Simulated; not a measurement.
Consider the cleavage of the Si–Al bond: `C[SiH2][Al]([CH3])[Cl]` + `BN[SiH](C)C` → `BN([SiH2]C)[SiH](C)C` + `[CH3][AlH][Cl]`.

Calculated with an electronic-structure code (gas phase, PBE0-D4/def2-TZVP geometries, no zero-point term in ΔE). CBS: MP2 limit from def2 TZ/QZ plus the TZ coupled-cluster correction, frozen cores. Functionals use def2-TZVPP. Each species was taken in one conformer, which may not be the lowest.

```
        level  ΔE (eV)
    r2SCAN-D4    -0.42
HF/def2-TZVPP    -0.53
```

What does CCSD(T)/CBS give? (Estimate.)

Computed: -0.50 eV. The listed levels differ from it by 0.08, -0.03 eV.

Largest T1 diagnostic among the species: 0.011.

From PBE to PBE0 (25 % exact exchange), in def2-TZVPP and without D4, ΔE moves by −0.08 eV. The D4 term adds −0.14 eV with B3LYP and −0.08 eV with PBE0; it sums over pairs of atoms, weighted by their polarisabilities, and B3LYP, whose exchange is more repulsive, gets the larger term.

B3LYP here is the variant with VWN-RPA as its local correlation; programs differ in this.

CCSD(T)/CBS has its own doubt, a few kJ/mol and more with outer-core shells, so smaller differences from it don't rank the levels.

Wall times of runs on species here: PBE0-D4/def2-TZVP vibrational analysis (2 runs), 58 s to 3.4 min each. They ran on 2 to 4 threads of Arm Neoverse V2 (where recorded). Some shared hosts; development build.
